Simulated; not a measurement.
Consider the formal exchange of groups at a C–C bond: `C[CH2][Ge][OH]` + `SC1C=N1` → `CC1(S)C=N1` + `[CH3][Ge][OH]`.

Computed with an electronic-structure code on PBE0-D4/def2-TZVP structures; ΔE is electronic, products minus reactants. CCSD(T)/CBS is the MP2 limit (def2-TZVPP, def2-QZVPP) plus CCSD(T) − MP2 in def2-TZVPP, frozen cores. Functionals use def2-TZVPP. B3LYP here is the variant with VWN-RPA as its local correlation; programs differ in this. For Ge outer-core shells are correlated without core-valence functions, which leaves a few kJ/mol of doubt a bond. Scalar relativity is left out up to krypton. One conformer a species, not always the lowest.

```json
{"level": "PBE-D4", "ΔE (kJ/mol)": "-21.8", "difference from CCSD(T)/CBS": "1.1"}
{"level": "r2SCAN-D4", "ΔE (kJ/mol)": "-24.5", "difference from CCSD(T)/CBS": "-1.6"}
{"level": "PBE0-D4", "ΔE (kJ/mol)": "-21.9", "difference from CCSD(T)/CBS": "1.0"}
{"level": "B3LYP-D4", "ΔE (kJ/mol)": "-22.1", "difference from CCSD(T)/CBS": "0.8"}
{"level": "ωB97X-V", "ΔE (kJ/mol)": "-22.4", "difference from CCSD(T)/CBS": "0.5"}
{"level": "ωB97M-V", "ΔE (kJ/mol)": "-22.6", "difference from CCSD(T)/CBS": "0.3"}
{"level": "B2PLYP", "ΔE (kJ/mol)": "-22.5", "difference from CCSD(T)/CBS": "0.4"}
{"level": "PBE", "ΔE (kJ/mol)": "-21.1", "difference from CCSD(T)/CBS": "1.8"}
{"level": "r2SCAN", "ΔE (kJ/mol)": "-24.3", "difference from CCSD(T)/CBS": "-1.4"}
{"level": "PBE0", "ΔE (kJ/mol)": "-21.4", "difference from CCSD(T)/CBS": "1.5"}
{"level": "B3LYP", "ΔE (kJ/mol)": "-20.9", "difference from CCSD(T)/CBS": "2.0"}
{"level": "HF/def2-TZVPP", "ΔE (kJ/mol)": "-22.7", "difference from CCSD(T)/CBS": "0.2"}
{"level": "MP2/def2-TZVPP", "ΔE (kJ/mol)": "-25.5", "difference from CCSD(T)/CBS": "-2.6"}
{"level": "SCS-MP2/def2-TZVPP", "ΔE (kJ/mol)": "-23.8", "difference from CCSD(T)/CBS": "-0.9"}
{"level": "CCSD/def2-TZVPP", "ΔE (kJ/mol)": "-21.7", "difference from CCSD(T)/CBS": "1.2"}
{"level": "CCSD(T)/def2-TZVPP", "ΔE (kJ/mol)": "-22.3", "difference from CCSD(T)/CBS": "0.6"}
{"level": "HF/def2-QZVPP", "ΔE (kJ/mol)": "-23.1", "difference from CCSD(T)/CBS": "-0.2"}
{"level": "MP2/def2-QZVPP", "ΔE (kJ/mol)": "-26.0", "difference from CCSD(T)/CBS": "-3.1"}
{"level": "SCS-MP2/def2-QZVPP", "ΔE (kJ/mol)": "-24.4", "difference from CCSD(T)/CBS": "-1.5"}
{"level": "HF/CBS(def2)", "ΔE (kJ/mol)": "-23.1", "difference from CCSD(T)/CBS": "-0.2"}
{"level": "MP2/CBS(def2)", "ΔE (kJ/mol)": "-26.1", "difference from CCSD(T)/CBS": "-3.2"}
{"level": "CCSD/CBS(def2)", "ΔE (kJ/mol)": "-22.3", "difference from CCSD(T)/CBS": "0.6"}
{"level": "CCSD(T)/CBS", "ΔE (kJ/mol)": "-22.9", "difference from CCSD(T)/CBS": "0"}
```

Largest T1 diagnostic among the species: 0.014.

CCSD(T)/CBS has its own doubt, a few kJ/mol and more with outer-core shells, so smaller differences from it don't rank the levels.

Wall-clock times of runs on species here (7 to 10 atoms): PBE-D4/def2-TZVPP single point (4 runs), 1.2 to 3 s each on 2 to 4 threads; B3LYP-D4/def2-TZVPP single point (4 runs), 2.2 to 4.6 s each on 2 to 4 threads; wB97X-V/def2-TZVPP single point (4 runs), 3.3 to 7 s each on 2 to 4 threads; CCSD(T)/def2-QZVPP single point, 9 s on one NVIDIA H100 GPU, with 2 threads; PBE0-D4/def2-TZVP relaxation (4 runs), 12 to 56 s each on 2 to 4 threads; PBE0-D4/def2-TZVP vibrational analysis (3 runs), 66 s to 2.5 min each on 2 to 4 threads. They ran on various Arm Neoverse and Intel Xeon processors (where recorded). Some hosts and some GPUs were shared with other jobs. The program was a development build.
